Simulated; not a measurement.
`CNB[SiH2]C` → `CNB[SiH3]` + `[CH2]` (triplet)  (formal loss of a carbene)

Program: an electronic-structure code. Geometries: PBE0-D4/def2-TZVP. ΔE: electronic, gas phase. CBS: MP2 limit from def2 TZ/QZ plus the TZ coupled-cluster correction, frozen cores. This one scheme is used for every species. DFT in def2-TZVPP. B3LYP here is the variant with VWN-RPA as its local correlation; programs differ in this. Triplets are unrestricted, without spin–orbit coupling. Each species was taken in one conformer, which may not be the lowest.

```tsv
level	ΔE (kcal/mol)
B97M-V	112.6
B2PLYP	110.0
PBE	112.3
r2SCAN	107.1
B3LYP	108.0
r2SCANh	106.7
BHLYP	105.9
HF/def2-QZVPP	76.4
```

(1) What does CCSD(T)/CBS give? (An estimate is asked.)

Largest T1 diagnostic among the species: 0.014.

Results:

(1) Computed: +112.7 kcal/mol. The listed levels differ from it by -0.1, -2.7, -0.4, -5.6, -4.7, -6.0, -6.8, -36.3 kcal/mol.

From BLYP to BHLYP (50 % exact exchange), in def2-TZVPP and without D4, ΔE moves by −1.1 kcal/mol. Leaving LDA and LC-ωPBE aside and taking each functional with its dispersion term where it has one, the values, not all of them listed here, spread over 8.1 kcal/mol, from r2SCAN0-D4 to ωB97X-V. LDA lies +16.9 kcal/mol from PBE without D4.

CCSD(T)/CBS has its own doubt, a few kJ/mol and more with outer-core shells, so smaller differences from it don't rank the levels.

Wall times of runs on species here (3 to 15 atoms): PBE0-D4/def2-TZVPP single point (3 runs), 0.5 to 4.3 s each; CCSD(T)/def2-TZVPP single point (3 runs), 1 s to 9.9 min each. They ran on 2 to 4 threads of various AMD EPYC, Arm Neoverse and Intel Xeon processors. The hosts were shared with other jobs. The program was a development build.
